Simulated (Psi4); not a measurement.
The Psi4 input:
```
memory 2 GB

molecule {
1 1
  F    -0.02102198    1.09099780   -0.29497178
  O     0.15918872    0.00284033    0.49466221
  F    -0.05000597   -1.09574117   -0.27308818
  H    -0.63425824    0.01996772    1.15524200
}

set basis aug-cc-pvdz

energy('tpss')
print_variables()
```

Q: Predict the nuclear repulsion energy from TPSS/aug-cc-pVDZ in Psi4.

A: 84.8759 Eh

Q: What is the computed number of basis functions (TPSS/aug-cc-pVDZ)?

A: 78

Q: What total energy does TPSS/aug-cc-pVDZ give?

A: -274.9211 Eh
